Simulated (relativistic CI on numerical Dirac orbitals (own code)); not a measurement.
One change at a time: Db¹⁰³⁺

Base calculation: Dirac-Coulomb-Breit CI, separate exchange-only KLI orbitals for each configuration, a model potential for QED, unscaled Slater integrals.

CI space: 1s2, 1s.2s, 1s.2p, 1s.3s, 1s.3p, 1s.3d, 1s.4s, 1s.4p, 1s.4d, 1s.4f, 1s.5s, 1s.5p, 1s.5d, 1s.5f, 1s.5g, 1s.6s, 1s.6p, 1s.6d, 2s2. Levels of other configurations are missing.

The lowest level and the first level of each name with at least 55 % of one term (blank where a level has no safe partner in the second run):

```tsv
Level	Base (eV)	Shift (eV)
1s2 1S_0	0	0
1s.2s 3S_1	131594	+331
1s.2p 3P°_1	131710	+391
1s.2p 3P°_0	131917	+391
1s.2s 1S_0	131976	+331
1s.2p 3P°_2	140271	+396
1s.2p 1P°_1	140344	+396
1s.3s 3S_1	158723	+392
1s.3p 3P°_1	158747	+410
1s.3p 3P°_0	158799	+410
1s.3s 1S_0	158823	+392
1s.3p 3P°_2	161302	+411
1s.3d 3D_2	161307	+416
1s.3d 3D_1	161319	+416
```

At this charge energies of transitions that change n are usually good to better than 1 %, and those within a shell (Δn = 0) to a few per cent.

(1) One thing was changed in a second run, which moved the levels as shown. Which?
A. Breit term removed
B. QED terms removed
C. configuration mixing switched off

## Answers

(1) B. QED terms removed. QED shifts follow the density of s (and p1/2) electrons at the nucleus, so configurations move by their count of such electrons; where none moves, the smaller shifts of p3/2 electrons and of j = l + 1/2 against j = l − 1/2 set the pattern.

LS names give the leading component of a level, which can be under half, so a name can repeat, a term be missing and a line seem to break the LS rules.

Cost: of two timed runs behind this, the shorter took 0.31 s of wall time and the longer 2.7 s, on one thread (processor not recorded).
